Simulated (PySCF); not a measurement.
Bonds: Co1-Si2 2.328 Å, Co1-C6 1.777 Å, Co1-C8 1.774 Å, Co1-C10 1.772 Å, Co1-C12 1.772 Å, C6-O7 1.138 Å, C8-O9 1.142 Å, C10-O11 1.141 Å, C12-O13 1.142 Å. Si2 carries H3, H4, H5.

Geometry: PBE0-D3(BJ)/def2-SVP; GIAO absolute shieldings from PySCF 2.14, gas phase, non-relativistic, averaged over equivalent atoms.

At PBE0/pcSseg-1 (pcSseg-2 on Co) (248 basis functions, 95 s wall time on 1 thread of an Arm Neoverse V1, shared host):
```
        atoms  σ (ppm)
          Co1  -2352.8
          Si2    396.3
     H3/H4/H5    26.96
C6/C8/C10/C12    -34.8
O7/O9/O11/O13    -89.3
```

Problem. Predict the values at B3LYP/pcSseg-1 (pcSseg-2 on Co) on the same geometry.

Solution. 
```csv
atoms,σ at B3LYP/pcSseg-1 (pcSseg-2 on Co),change
Co1,-2257.1,+95.7
Si2,377.7,-18.6
H3/H4/H5,27.13,+0.17
C6/C8/C10/C12,-39.0,-4.2
O7/O9/O11/O13,-89.2,+0.1
```

The largest change is at Co1 (Co bonded to 4 C, Si). Cost: 248 basis functions, 69 s wall time on 1 thread of an Arm Neoverse V1, shared host.

The averaged C atoms aren't alike in the static structure (σ from -48 to -30 ppm); the average presumes fast exchange among these sites.
